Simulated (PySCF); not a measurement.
Lowest empty level (eV) of eight silicon and germanium compounds: PBE beside r2SCAN, computed with PySCF for isolated molecules in the bases named; differences from unrounded values. The eight are the first of their class met in an unordered collection, after screening for sound electronic states; none was chosen by its value. Each molecule has one DFT geometry for both levels.

```tsv
molecule	basis	r2SCAN	PBE	difference
C2H8FNSi2, SMILES [SiH2]1[Si@H](N)[C@@H](F)C1	def2-TZVP	-0.77	-1.06	-0.29
Si(F)(OH)2(SMe) (CH5FO2SSi), SMILES F[Si](O)(SC)O	def2-TZVP	-0.43	-0.76	-0.32
BrF2GeHO, SMILES [OH][Ge]([F])([F])[Br]	def2-TZVP	-2.31	-2.62	-0.31
CH4Cl2GeO, SMILES [CH3][Ge]([OH])([Cl])[Cl]	def2-TZVP	-1.45	-1.74	-0.28
C2H6N2Si2, SMILES N1C=N[SiH2][SiH2]C=1	def2-TZVP	-3.22	-3.33	-0.11
C2H8O2Si, SMILES CC[SiH](O)O	def2-TZVP	0.33	-0.31	-0.64
Si(NMe2)(SH) (C₂H₇NSSi), SMILES CN([Si]S)C (connectivity only; charge and spin as stated), neutral, multiplicity 1	def2-TZVP	-1.94	-2.02	-0.08
C4H9NSi, SMILES [SiH3]N1CC=CC1	def2-TZVP	-0.52	-0.76	-0.24
```

PBE lies below r2SCAN in 8 and above it in 0 of the eight; the mean signed difference is -0.28 and the largest -0.64 eV.
